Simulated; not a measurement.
Reactions of `C[Se]CC#N`.

Isolated molecules relaxed with PBE0-D4/def2-TZVP; ΔE leaves out vibrations. CCSD(T)/CBS is the MP2 limit (def2-TZVPP, def2-QZVPP) plus CCSD(T) − MP2 in def2-TZVPP, frozen cores. This one scheme is used for every species. For As, Se outer-core shells are correlated without core-valence functions, which leaves a few kJ/mol of doubt a bond. Scalar relativity is left out up to krypton. Each species was taken in one conformer, which may not be the lowest.

Order these by ΔE at CCSD(T)/CBS, lowest first. (An estimate is asked.)
A. `C[Se]CC#N` + `[AsH3]` → `C[Se][AsH2]` + `CC#N`
B. `C[Se]CC#N` + `N=C(N)O` → `CNC(=N)O` + `N#CC[SeH]`
C. `C[Se]CC#N` + `CCCC#N` → `N#CCCCCC#N` + `C[SeH]`
D. `C[Se]CC#N` + SiH₄ → `C[Se][SiH3]` + `CC#N`
E. `C[Se]CC#N` + `FC(F)F` → `C[Se]C(F)(F)F` + `CC#N`
F. `C[Se]CC#N` + `CC=S` → `C[Se]CC=S` + `CC#N`
G. `C[Se]CC#N` + `CCO` → `CCOC#N` + `C[Se]C`
H. `C[Se]CC#N` + PH₃ → `C[Se]P` + `CC#N`

D (-106.3 kJ/mol), A (-80.9 kJ/mol), H (-67.6 kJ/mol), F (-20.6 kJ/mol), C (-6.2 kJ/mol), E (+5.8 kJ/mol), B (+37.0 kJ/mol), G (+56.8 kJ/mol).

Largest T1 diagnostic: 0.016, for `CC=S`.

Wall times of runs on species here: PBE0-D4/def2-TZVP vibrational analysis (18 runs), 4.7 s to 4 min each. They ran on 2 to 4 threads of various AMD EPYC, Arm Neoverse and Intel Xeon processors (where recorded), plus one NVIDIA H100 GPU for one of the runs. Some shared hosts and GPUs; development build.
